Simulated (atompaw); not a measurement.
# radon (Rn): PAW (atompaw) pseudisation with LDA (PW92), non-relativistic reference atom.

```
Element                 : Rn (Z = 86)
Generator               : atompaw 4.2.0.5
Type                    : PAW
Functional              : LDA (PW92)
Relativity              : non-relativistic
Frozen core             : [Xe] 4f14 5d10
Valence charge          : 8
Reference configuration : 6s2 6p6
Partial waves           : 6s (bound): rc 2.00 bohr; 6s channel at 2.05 Ry: rc 2.00 bohr; 6p (bound): rc 1.85 bohr; 6p channel at -0.1 Ry: rc 1.85 bohr; 6d channel at 0.2 Ry: rc 2.00 bohr
Local potential         : troulliermartins scheme with l = 3 at 0.5 Ry, radius 2.00 bohr
Core correction         : smooth core density matched at 1.65 bohr
Augmentation charge     : sinc compensation charge, radius 1.90 bohr; PAW radius 2.00 bohr; waves and projectors: custom rrkj vanderbiltortho
```

All-electron outer shells of the reference configuration (LDA (PW92), non-relativistic, ld1.x):

```tsv
shell	level (eV)	outermost node (bohr)	outermost maximum (bohr)
5p	-119.96	0.47	0.84
5d	-52.01	0.48	0.94
6s	-17.05	1.01	1.86
6p	-7.98	1.08	2.13
```

Calculated quality:

```
Cutoffs needed                                           : 18 Ry and 35 Ry (the cutoffs (Ry, on a coarse ladder) from which the occupation-weighted sum of valence levels, in a spherical-Bessel basis at the reference potential, stays within 10 and 1 mRy of its value at 400 Ry)
Ghost test                                               : ghost states, extra bound levels that the all-electron valence spectrum of the same l lacks: s at -141.4 eV, p at -84.3 eV; a true bound ghost makes a file unfit for plane-wave use (spherical-Bessel basis up to 400 Ry, 20 bohr box)
Lowest eigenvalue of the overlap operator                : 0.41 (s channel)
Overlap eigenvalues printed by atompaw (projector basis) : 0.027, 1.68, 49.5, 54.7, 4.06e+04
Share of each valence orbital outside the PAW sphere     : 6s 52 %, 6p 71 %
```

Generation and tests took about 0.58 s on one core of a shared server CPU.
